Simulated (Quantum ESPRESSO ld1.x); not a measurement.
The numbers below are computed, except where a source is named.
The aim is neutral lithium in [He] 2s1. This ld1.x (Quantum ESPRESSO 7.5) run was made with `OMP_NUM_THREADS=1 ld1.x < ld1.in > ld1.out`. Can the result be used? Name any fault.

```
 &input
    zed=3.0,
    iswitch=1,
    rel=0,
    dft='PZ',
    config='[He] 2s1 1s1',
    verbosity='high',
    prefix='ld1',
    max_out_wfc=37,
    file_charge='ld1.rho',
 /
```

Output (excerpt):

```
     Program LD1 v.7.5 starts

 %%%%%%%%%%%%%%%%%%%%%%%%%%%%%%%%%%%%%%%%%%%%%%%%%%%%%%%%%%%%%%%%%%%%%%%%%%%%%%
     Error in routine el_config (3):
     wavefunction 1S found too many times
 %%%%%%%%%%%%%%%%%%%%%%%%%%%%%%%%%%%%%%%%%%%%%%%%%%%%%%%%%%%%%%%%%%%%%%%%%%%%%%

     stopping ...
```

Answer. No (refused). The line at issue: config='[He] 2s1 1s1'. The program stops in el_config with "wavefunction 1S found too many times": the bracketed core already holds 1s. The sound input gives -7.3341 hartree.
